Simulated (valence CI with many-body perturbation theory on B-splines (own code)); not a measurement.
# Energy levels of Mt76+

Method: configuration interaction combined with many-body perturbation theory (CI+MBPT): five valence electrons over a frozen Dirac-Fock core [Ar] 3d10, a basis of 11 s, 11 p, 10 d, 8 f, 5 g, 2 h functions for each j, with the one-electron correlation potential Σ1, the two-electron term Σ2, the three-electron term Σ3, Breit, model QED; selected CI, second order for the rest, scaled by the run's own slope (own B-spline code, finite nucleus).

No measured spectrum was set against this ion. As an estimate, large intervals hold to a few tenths of a per cent, small ones and those within an open d or f shell to about a per cent. Among the levels kept, up to 2200 cm⁻¹ of a level comes from second order outside the variational space, and about a tenth of that is noise between levels of different J, which matters for small intervals.

Levels 91 to 135 of 193, with energies above the lowest level, (4s^2 4p1/2^2 4p3/2) J=3/2. "Leading %" is the weight of the configuration and term that name the level; weights of strongly mixed levels are sums over their largest components and can fall short, so below about 35 % the name and the second component can differ from the true leading terms, or belong to a minority configuration. In the jj column 3d3/2^4 stands for four electrons in 3d with j = 3/2. Lifetimes count E1, E2, E3, M1 and M2 decay at the calculated energies, and are blank where another channel may lead or the interval is too uncertain; long ones can be off by a factor of two.

```tsv
No.	Configuration	Term	J	E (eV)	Leading %	Second component	Lifetime	Leading jj
91	4s 4p3 4f	2F	5/2	1777.2	33	13 % 4s 4p3 4f 4F	70.1 fs	4s 4p1/2^2 4p3/2 4f5/2 (86 %)
92	4s 4p3 4f	2D	3/2	1784.5	34	28 % 4s 4p3 4f 4F	65.7 fs	4s 4p1/2^2 4p3/2 4f5/2 (90 %)
93	4s 4p3 4f	2G	7/2	1789.0	21	15 % 4s 4p3 4f 4H	83.2 fs	4s 4p1/2^2 4p3/2 4f5/2 (72 %)
94	4s 4p3 4f	4G	11/2	1801.6	52	24 % 4s 4p3 4f 6F	1.25 ps	4s 4p1/2^2 4p3/2 4f7/2 (99 %)
95	4s 4p4	4P	3/2	1803.9	79	14 % 4s 4p4 2D	76.5 fs	4s 4p1/2 4p3/2^3 (94 %)
96	4s 4p3 4f	4F	7/2	1806.7	28	16 % 4s 4p3 4f 4D	591 fs	4s 4p1/2^2 4p3/2 4f7/2 (94 %)
97	4s 4p3 4f	4F	9/2	1807.1	41	19 % 4s 4p3 4f 2G	962 fs	4s 4p1/2^2 4p3/2 4f7/2 (88 %)
98	4s 4p3 4f	2F	5/2	1812.9	30	17 % 4s 4p3 4f 4F	571 fs	4s 4p1/2^2 4p3/2 4f7/2 (93 %)
99	4s 4p4	2D	5/2	1820.9	63	29 % 4s 4p4 4P	75.0 fs	4s 4p1/2 4p3/2^3 (92 %)
100	4s2 4p 4d 4f	4I	9/2	1822.8	59	30 % 4s2 4p 4d 4f 2H	8.30 ps	4s^2 4p1/2 4d3/2 4f5/2 (99 %)
101	4s 4p3 4f	2D	3/2	1823.0	44	22 % 4s 4p3 4f 4F	1.13 ps	4s 4p1/2^2 4p3/2 4f7/2 (95 %)
102	4s 4p3 4f	2F	7/2	1829.6	36	9 % 4s 4p3 4f 2G	77.1 fs	4s 4p1/2^2 4p3/2 4f7/2 (89 %)
103	4s 4p3 4f	2G	9/2	1830.3	36	19 % 4s 4p3 4f 4F	72.0 fs	4s 4p1/2^2 4p3/2 4f7/2 (94 %)
104	4s 4p3 4f	2D	5/2	1836.2	32	14 % 4s 4p3 4f 2F	71.2 fs	4s 4p1/2^2 4p3/2 4f7/2 (92 %)
105	4s 4p4	2P	1/2	1838.2	60	32 % 4s 4p4 4P	32.0 fs	4s 4p1/2 4p3/2^3 (92 %)
106	4s2 4p 4d 4f	4G	5/2	1838.2	40	35 % 4s2 4p 4d 4f 2F	174 fs	4s^2 4p1/2 4d3/2 4f5/2 (96 %)
107	4s 4p4	2D	3/2	1839.8	44	42 % 4s 4p4 2P	32.2 fs	4s 4p1/2 4p3/2^3 (91 %)
108	4s2 4p 4d 4f	4H	7/2	1842.5	48	34 % 4s2 4p 4d 4f 2G	455 fs	4s^2 4p1/2 4d3/2 4f5/2 (98 %)
109	4s2 4p 4d 4f	2D	3/2	1847.1	40	27 % 4s2 4p 4d 4f 4F	235 fs	4s^2 4p1/2 4d3/2 4f5/2 (97 %)
110	4s2 4p 4d 4f	2P	1/2	1863.4	41	23 % 4s2 4p 4d 4f 4D	400 fs	4s^2 4p1/2 4d3/2 4f5/2 (97 %)
111	4s2 4p 4d 4f	2G	7/2	1866.3	37	34 % 4s2 4p 4d 4f 4H	24.3 fs	4s^2 4p1/2 4d3/2 4f5/2 (93 %)
112	4s2 4p 4d 4f	2F	5/2	1877.4	39	17 % 4s2 4p 4d 4f 4G	24.6 fs	4s^2 4p1/2 4d3/2 4f5/2 (91 %)
113	4s2 4p 4d 4f	2D	3/2	1878.9	41	24 % 4s2 4p 4d 4f 4F	23.3 fs	4s^2 4p1/2 4d3/2 4f5/2 (94 %)
114	4s2 4p 4d 4f	2H	9/2	1886.2	26	24 % 4s2 4p 4d 4f 4H	1.06 ps	4s^2 4p1/2 4d3/2 4f7/2 (98 %)
115	4s2 4p 4d 4f	4G	7/2	1888.0	25	20 % 4s2 4p 4d 4f 4F	708 fs	4s^2 4p1/2 4d3/2 4f7/2 (97 %)
116	4s2 4p 4d 4f	4D	5/2	1892.4	25	23 % 4s2 4p 4d 4f 4F	491 fs	4s^2 4p1/2 4d3/2 4f7/2 (95 %)
117	4s2 4p 4d 4f	4I	11/2	1894.0	33	30 % 4s2 4p 4d 4f 2I	1.68 ps	4s^2 4p1/2 4d3/2 4f7/2 (97 %)
118	4s2 4p 4d 4f	4P	3/2	1896.7	30	19 % 4s2 4p 4d 4f 4D	1.02 ps	4s^2 4p1/2 4d3/2 4f7/2 (98 %)
119	4s 4p2 4d2	4F	9/2	1897.1	33	12 % 4s 4p2 4d2 6D	256 fs	4s 4p1/2^2 4d5/2^2 (93 %)
120	4s2 4p2 5s	4P	1/2	1897.5	45	32 % 4s2 4p2 5s 2S	13.6 fs	4s^2 4p1/2^2 5s (100 %)
121	4s 4p2 4d2	2D	5/2	1905.8	22	13 % 4s 4p2 4d2 4P	263 fs	4s 4p1/2^2 4d5/2^2 (95 %)
122	4s2 4p2 4d	2D	3/2	1912.2	29	25 % 4s2 4p2 4d 4P	25.7 fs	4s^2 4p3/2^2 4d3/2 (90 %)
123	4s2 4p2 4d	2F	7/2	1913.4	40	28 % 4s2 4p2 4d 2G	42.6 fs	4s^2 4p3/2^2 4d3/2 (98 %)
124	4s2 4p2 4d	2F	5/2	1913.6	27	26 % 4s2 4p2 4d 4D	34.9 fs	4s^2 4p3/2^2 4d3/2 (94 %)
125	4s2 4p2 4d	4P	1/2	1915.2	48	20 % 4s2 4p2 4d 2P	27.5 fs	4s^2 4p3/2^2 4d3/2 (92 %)
126	4s 4p2 4d2	2F	7/2	1916.9	24	9 % 4s 4p2 4d2 2G	175 fs	4s 4p1/2^2 4d5/2^2 (88 %)
127	4s 4p2 4d2	2D	3/2	1917.3	26	15 % 4s 4p2 4d2 4F	253 fs	4s 4p1/2^2 4d5/2^2 (96 %)
128	4s2 4p 4d 4f	2F	7/2	1921.5	30	12 % 4s2 4p 4d 4f 4G	23.7 fs	4s^2 4p1/2 4d3/2 4f7/2 (85 %)
129	4s2 4p 4d 4f	2G	9/2	1923.8	31	18 % 4s2 4p 4d 4f 4H	26.0 fs	4s^2 4p1/2 4d3/2 4f7/2 (91 %)
130	4s 4p2 4d2	4P	1/2	1925.1	41	20 % 4s 4p2 4d2 2S	262 fs	4s 4p1/2^2 4d5/2^2 (97 %)
131	4s2 4p2 4d	2D	3/2	1929.0	70	12 % 4s2 4p2 4d 4F	37.0 fs	4s^2 4p3/2^2 4d3/2 (97 %)
132	4s2 4p 4d 4f	2D	5/2	1929.0	33	17 % 4s2 4p 4d 4f 4D	22.5 fs	4s^2 4p1/2 4d3/2 4f7/2 (93 %)
133	4s2 4p2 5p	2P°	1/2	1997.8	47	38 % 4s2 4p2 5p 4D°	25.7 fs	4s^2 4p1/2^2 5p1/2 (100 %)
134	4s2 4p 4d 4f	4H	9/2	1998.9	32	22 % 4s2 4p 4d 4f 2H	299 fs	4s^2 4p1/2 4d5/2 4f5/2 (98 %)
135	4s2 4p 4d 4f	4G	7/2	1999.6	28	20 % 4s2 4p 4d 4f 2G	278 fs	4s^2 4p1/2 4d5/2 4f5/2 (98 %)
```

Where two levels of one J and parity lie close, their mixing, g and order are uncertain.

The run behind this took 8.8 min of wall time on one thread of Arm Neoverse N1. The host was shared with other jobs, which can slow a run.
